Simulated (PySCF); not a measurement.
MP2, SCS-MP2 and SOS-MP2 from spin components

System: C2H5O2, charge +1, singlet, geometry from GFN2-xTB. Level: MP2/def2-SVP in PySCF. Sums are taken with unrounded values, so a last digit can differ.

Here is a job for PySCF.
```python
from pyscf import gto, scf, mp

mol = gto.M(
    atom='''
C    -0.05075687    0.03312616   -0.00106988
O     0.11377432    1.30478316   -0.05777828
O    -1.23877575   -0.41055690    0.02708311
H    -1.95695509    0.25637179    0.00329567
C     1.04903561   -0.93384435    0.03298616
H     2.03083415   -0.46821058    0.00540150
H     0.96274621   -1.55815232    0.92681972
H     0.94995395   -1.63357894   -0.80169884
H     1.02375979    1.65406907   -0.07975445
''',
    basis='def2-svp',
    charge=1,
    verbose=4,
    max_memory=1800,
)

mf = scf.RHF(mol)
mf.kernel()

pt = mp.MP2(mf, frozen=4)
pt.kernel()
print('E(MP2) = %.10f' % pt.e_tot)
```

It gave an SCF energy of -227.959587 Eh, a same-spin correlation energy of -0.160282 Eh and an opposite-spin one of -0.468718 Eh.

Q: Work out the MP2, SCS-MP2 (6/5 and 1/3) and SOS-MP2 (1.3 and 0) correlation and total energies.

A: MP2: -0.468718 + (-0.160282) = -0.629000 Eh, total -228.588586 Eh, as the program printed. SCS-MP2: 1.2 × (-0.468718) + (-0.160282)/3 = -0.615888 Eh, total -228.575475 Eh. SOS-MP2: 1.3 × (-0.468718) = -0.609333 Eh, total -228.568920 Eh. Opposite spins carry 75 % of the MP2 correlation; same-spin pairs are already kept apart by exchange.
